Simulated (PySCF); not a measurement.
BH₂, charge +1. Atoms are numbered in the order given.

```xyz
3

B      0.0000     0.0000     0.0000
H      0.0000     0.0000    -1.1774
H      0.0000     0.0000     1.1774
```
Charge +1, spin multiplicity 1.

Geometry optimised at r2SCAN-D4/def2-TZVPD.

Computed with r2SCAN/def2-TZVPD (PySCF).

Mulliken values depend strongly on the basis, most of all with diffuse functions as here. ESP charges are fitted to the potential on shells at 1.4 to 2.0 van der Waals radii. Atomic charges (e):

```json
[
 {"atom": "B1", "meta-Löwdin": "0.69", "Mulliken": "0.28", "IAO": "0.68", "ESP fit": "0.80"},
 {"atom": "H2", "meta-Löwdin": "0.16", "Mulliken": "0.36", "IAO": "0.16", "ESP fit": "0.10"},
 {"atom": "H3", "meta-Löwdin": "0.16", "Mulliken": "0.36", "IAO": "0.16", "ESP fit": "0.10"}
]
```
